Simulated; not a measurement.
Values are calculated unless marked as measured or tabulated.
Ra22+, 66 electrons, occupied as [Kr] 4d10 4f14 5s2 5p4 (the NIST ground configuration).

Level of theory: Dirac Kohn-Sham, relativistic LDA (MacDonald-Vosko exchange, VWN5 correlation), spin-unpolarised, spherical densities, finite nucleus; open shells fill j = l - 1/2 first; Fermi nuclear charge, rms radius 5.7211 fm (a radial shooting solver on a logarithmic mesh with Libxc functionals).

Energy parts (eV):
| part | energy |
|---|---|
| total | -674461.08 |
| kinetic | 804266.78 |
| electron-nucleus | -1688769.24 |
| Hartree | 219586.28 |
| exchange-correlation | -9544.90 |

Orbitals (lengths in bohr, moments of r in powers of bohr):
1s1/2: occ. 2; eigenvalue (eV) -103637.8; <r^4> 2.523e-07; small-component weight 1.14e-01
2s1/2: occ. 2; eigenvalue (eV) -19476.85; <r^4> 0.00003492; small-component weight 2.67e-02
2p1/2: occ. 2; eigenvalue (eV) -18797.79; <r^4> 0.00002019; small-component weight 2.68e-02
2p3/2: occ. 4; eigenvalue (eV) -15767.88; <r^4> 0.00003542; small-component weight 2.31e-02
3s1/2: occ. 2; eigenvalue (eV) -5216.511; <r^4> 0.001241; small-component weight 9.10e-03
3p1/2: occ. 2; eigenvalue (eV) -4904.056; <r^4> 0.001058; small-component weight 9.07e-03
3p3/2: occ. 4; eigenvalue (eV) -4212.201; <r^4> 0.001596; small-component weight 7.97e-03
3d3/2: occ. 4; eigenvalue (eV) -3703.290; <r^4> 0.001018; small-component weight 7.88e-03
3d5/2: occ. 6; eigenvalue (eV) -3558.618; <r^4> 0.001148; small-component weight 7.60e-03
4s1/2: occ. 2; eigenvalue (eV) -1653.221; <r^4> 0.02543; small-component weight 3.27e-03
4p1/2: occ. 2; eigenvalue (eV) -1513.232; <r^4> 0.02604; small-component weight 3.18e-03
4p3/2: occ. 4; eigenvalue (eV) -1334.639; <r^4> 0.03780; small-component weight 2.76e-03
4d3/2: occ. 4; eigenvalue (eV) -1107.056; <r^4> 0.03999; small-component weight 2.57e-03
4d5/2: occ. 6; eigenvalue (eV) -1073.326; <r^4> 0.04435; small-component weight 2.46e-03
4f5/2: occ. 6; eigenvalue (eV) -773.5060; <r^4> 0.04747; small-component weight 2.14e-03
4f7/2: occ. 8; eigenvalue (eV) -764.8697; <r^4> 0.04978; small-component weight 2.10e-03
5s1/2: occ. 2; eigenvalue (eV) -702.0893; <r^4> 0.3807; small-component weight 1.16e-03
5p1/2: occ. 2; eigenvalue (eV) -645.5460; <r^4> 0.4334; small-component weight 1.09e-03
5p3/2: occ. 2; eigenvalue (eV) -596.1360; <r^4> 0.5808; small-component weight 9.85e-04

The highest occupied level is 5p3/2 at -596.14 eV. For comparison, the ionisation energy in NIST's Atomic Spectra Database is 630 eV (theoretical). In exact Kohn-Sham theory the highest level is minus the ionisation energy, but local and semilocal functionals leave it too shallow, through self-interaction and a potential that decays too fast; potentials with the right tail come closer. The electron density at the nucleus is 4.36e+06 e/bohr^3. Summed over all electrons, <r^2> = 9.179 bohr^2, which gives a Langevin (diamagnetic) susceptibility term of -7.27 x 10^-6 cm^3/mol. The density falls to 0.001 e/bohr^3 at r = 1.63 bohr.

Beside tabulated values, note that spin-unpolarised runs miss the spin-polarisation part of the exchange energy of open shells.

Cost: the run behind this took 0.19 s of wall time on one thread (processor not recorded).
